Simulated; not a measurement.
Fr XXI, configuration [Kr] 4d10 4f14 5s2 5p5. Calculated with a radial shooting solver on a logarithmic mesh with Libxc functionals: Dirac Kohn-Sham, exchange-only PBE, spin-unpolarised, spherical densities, finite nucleus; open shells fill j = l - 1/2 first; Fermi nuclear charge, rms radius 5.6951 fm.

Normalised radial functions P(r) = r R(r) (large component), r in bohr:

r	5s1/2	5p1/2	5p3/2
0.0005785	0.0877	0.0116	0.0009
0.0007532	0.1058	0.0149	0.0015
0.0009808	0.1267	0.0191	0.0025
0.001277	0.1506	0.0247	0.0041
0.001676	0.1780	0.0324	0.0068
0.002183	0.2064	0.0426	0.0109
0.002842	0.2348	0.0564	0.0174
0.003701	0.2601	0.0753	0.0277
0.004819	0.2776	0.1008	0.0434
0.006275	0.2803	0.1349	0.0671
0.008171	0.2592	0.1795	0.1015
0.01073	0.2016	0.2368	0.1511
0.01397	0.1023	0.3010	0.2141
0.01819	-0.0403	0.3649	0.2882
0.02368	-0.2098	0.4099	0.3609
0.03083	-0.3630	0.4052	0.4058
0.04015	-0.4279	0.3122	0.3816
0.05228	-0.3249	0.1030	0.2437
0.06862	-0.0130	-0.2117	-0.0320
0.08936	0.3831	-0.4980	-0.3586
0.1164	0.6063	-0.5657	-0.5612
0.1515	0.3812	-0.2521	-0.4226
0.1973	-0.2650	0.3529	0.0987
0.2569	-0.8221	0.8097	0.6766
0.3345	-0.6537	0.6184	0.7600
0.4391	0.3118	-0.2702	0.0752
0.5717	1.2474	-1.1654	-0.8867
0.7444	1.4226	-1.4076	-1.3748
0.9694	0.8970	-0.9603	-1.0973
1.262	0.3212	-0.3821	-0.5046
1.644	0.0596	-0.0813	-0.1252
2.14	0.0049	-0.0079	-0.0145

5s1/2: eigenvalue -625.16 eV, 4 radial nodes at r = 0.0170, 0.0692, 0.179, 0.407 bohr, <r> = 0.709 bohr, 90 % of the charge inside 0.993 bohr. 5p1/2: eigenvalue -570.49 eV, 3 radial nodes at r = 0.0575, 0.170, 0.409 bohr, <r> = 0.732 bohr, 90 % of the charge inside 1.03 bohr. 5p3/2: eigenvalue -525.94 eV, 3 radial nodes at r = 0.0668, 0.189, 0.448 bohr, <r> = 0.790 bohr, 90 % of the charge inside 1.11 bohr.

The run behind this took 0.14 s of wall time on one thread (processor not recorded).
